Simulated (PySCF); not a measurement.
# Dipole moment and polarisability of `CC#C[SiH2]C(F)(Cl)Cl`

Species: C₄H₅Cl₂FSi.
Structure used (GFN2-xTB), in Å, numbered top down from 1:
```xyz
13
C4H5Cl2FSi angstrom
C      2.8304    0.4521    0.6281
C      1.4985   -0.0621    0.4354
C      0.3805   -0.4869    0.2721
Si    -1.3188   -1.1215    0.0148
C     -2.2380    0.3692   -0.8480
F     -3.5338    0.0712   -1.1191
Cl    -2.2394    1.8103    0.1980
Cl    -1.4621    0.7872   -2.3952
H      3.1792    0.9254   -0.2891
H      3.5089   -0.3589    0.8918
H      2.8280    1.1914    1.4285
H     -2.0501   -1.3548    1.2577
H     -1.3875   -2.2222   -0.9432
```

Level: B3LYP/def2-SVPD (PySCF), static field, nuclei fixed, core orbitals frozen in the response. The polarisability tensor in these axes (au):

```
x   121.49   6.31   5.55
y     6.31  94.91   1.65
z     5.55   1.65  95.28
```

**Question.** What are the eigenvalues, a third of the trace, and Δα (Δα² = ½Σ(αi − αj)² over the three pairs)?

**Answer.** Principal values 93.31, 94.30 and 124.07 au; mean 103.89 au = 15.40 Å³ = 17.13 × 10⁻⁴⁰ C²·m²/J; Δα = 30.28 au (29 % of the mean).

**Question.** What is the dipole moment, and where does it point?

**Answer.** (2.96, -0.98, 1.27) D, 3.36 D in size, pointing from the negative to the positive side. Measured along this direction, the outermost atoms are F6 at the negative end and H10 at the positive end.

**Question.** Refractivity n − 1 of an ideal gas of it at 500 K and 1 atm, from the electronic α?

**Answer.** N = p/kT = 1.4678 × 10¹⁹ cm⁻³, so n − 1 = 2π × N × 15.40 × 10⁻²⁴ cm³ = 1420 × 10⁻⁶ at long wavelengths, for an ideal gas.

**Question.** What molar refraction does this α imply?

**Answer.** Lorentz–Lorenz: R = (4π/3)N_A α = 2.5225 cm³/(mol·Å³) × 15.40 Å³ = 38.8 cm³/mol, in the limit of long wavelengths.

**Question.** Give the principal axes and the span of the nuclei along them.

**Answer.** Largest value along (0.96, 0.22, 0.20), where the nuclei span 7.03 Å; middle along (-0.27, 0.37, 0.89), 2.89 Å; least along (-0.12, 0.90, -0.41), 3.38 Å. The strongest response lies along the longest span, while the other two are in reverse order.

**Question.** Rayleigh depolarisation ratio (linearly polarised light, static tensor)?

**Answer.** ρ = 3Δα²/(45ᾱ² + 4Δα²) = 2750.9/(485703 + 3667.9) = 0.00562.

The structure is a single GFN2-xTB conformer in the gas phase; no vibrational or solvent corrections.

The TDDFT B3LYP/def2-SVPD run behind this (13 atoms in its input) took 82 s (wall time) on one thread of Arm Neoverse N1, with a peak memory of 0.83 GiB. The host was shared with other jobs, which can slow a run.
